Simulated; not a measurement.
Reactions of `[GeH3][SiH2][SiH2][SiH2][GeH3]`.

Computed with an electronic-structure code on PBE0-D4/def2-TZVP structures; ΔE is electronic, products minus reactants. CBS: MP2 limit from def2 TZ/QZ plus the TZ coupled-cluster correction, frozen cores. This one scheme is used for every species. DFT in def2-TZVPP. For Ga, Ge, Se outer-core shells are correlated without core-valence functions, which leaves a few kJ/mol of doubt a bond. Scalar relativity is left out up to krypton. Each species was taken in one conformer, which may not be the lowest.

```
                                                                                                                     reaction  CCSD(T)/CBS(def2) (kJ/mol)
                                 `[GeH3][SiH2][SiH2][SiH2][GeH3]` + `O=C[SeH]` → `O=C[Se][GeH3]` + `[SiH3][SiH2][SiH2][GeH3]`                           ?
                `[GeH3][SiH2][SiH2][SiH2][GeH3]` + `[Cl][GeH2][GeH3]` → `[Cl][GeH3]` + `[GeH3][SiH2][SiH2][SiH2][GeH2][GeH3]`                          -9
                                                `[GeH3][SiH2][SiH2][SiH2][GeH3]` + H₂ → `[SiH3][GeH3]` + `[SiH3][SiH2][GeH3]`                           0
                                            `[GeH3][SiH2][SiH2][SiH2][GeH3]` + SiH₄ → `[SiH3][SiH2][SiH2][SiH2][GeH3]` + GeH₄                          17
`[GeH3][SiH2][SiH2][SiH2][GeH3]` + `[SiH3][SiH2][SiH2][GeH3]` → `[SiH3][SiH2][GeH3]` + `[SiH3][SiH2][SiH2][GeH2][SiH2][GeH3]`                         -16
                                        `[GeH3][SiH2][SiH2][SiH2][GeH3]` + `NBS` → `NB[S][GeH3]` + `[SiH3][SiH2][SiH2][GeH3]`                         -18
                                                          `[GeH3][SiH2][SiH2][SiH2][GeH3]` → `[SiH3][GeH2][SiH2][SiH2][GeH3]`                         -15
                    `[GeH3][SiH2][SiH2][SiH2][GeH3]` + `N=C1O[SiH2]1` → `[GeH3]/[N]=C1\O[SiH2]1` + `[SiH3][SiH2][SiH2][GeH3]`                           ?
                                  `[GeH3][SiH2][SiH2][SiH2][GeH3]` + `N[SiH3]` → `[SiH3][SiH2][SiH2][GeH3]` + `N[SiH2][GeH3]`                           ?
                          `[GeH3][SiH2][SiH2][SiH2][GeH3]` + `B[NH][GaH2]` → `[GaH2][NH][SiH2][SiH2][GeH3]` + `B[SiH2][GeH3]`                         110
```

Fill in the missing values. (Estimate.)

Computed: `[GeH3][SiH2][SiH2][SiH2][GeH3]` + `O=C[SeH]` → `O=C[Se][GeH3]` + `[SiH3][SiH2][SiH2][GeH3]`: -40.9 kJ/mol; `[GeH3][SiH2][SiH2][SiH2][GeH3]` + `N=C1O[SiH2]1` → `[GeH3]/[N]=C1\O[SiH2]1` + `[SiH3][SiH2][SiH2][GeH3]`: +14.6 kJ/mol; `[GeH3][SiH2][SiH2][SiH2][GeH3]` + `N[SiH3]` → `[SiH3][SiH2][SiH2][GeH3]` + `N[SiH2][GeH3]`: +13.6 kJ/mol.

Largest T1 diagnostic: 0.017, for `N=C1O[SiH2]1`.

Wall-clock times of runs on species here (2 to 20 atoms): PBE0-D4/def2-TZVPP single point (24 runs), 0.05 to 6.5 s each on 2 to 8 threads, plus one NVIDIA H100 GPU for 6 of the runs; PBE0-D4/def2-TZVP relaxation (24 runs), 0.15 to 91 s each on 2 to 8 threads, plus one NVIDIA H100 GPU for 6 of the runs; CCSD(T)/def2-TZVPP single point (24 runs), 0.1 s to 4.2 min each on 2 to 8 threads, plus one NVIDIA H100 GPU for 6 of the runs; PBE0-D4/def2-TZVP vibrational analysis (18 runs), 0.15 s to 3.2 min each on 2 to 8 threads, plus one NVIDIA H100 GPU for one of the runs. They ran on various AMD EPYC, Arm Neoverse and Intel Xeon processors (where recorded). Some hosts and some GPUs were shared, and the program was a development build.
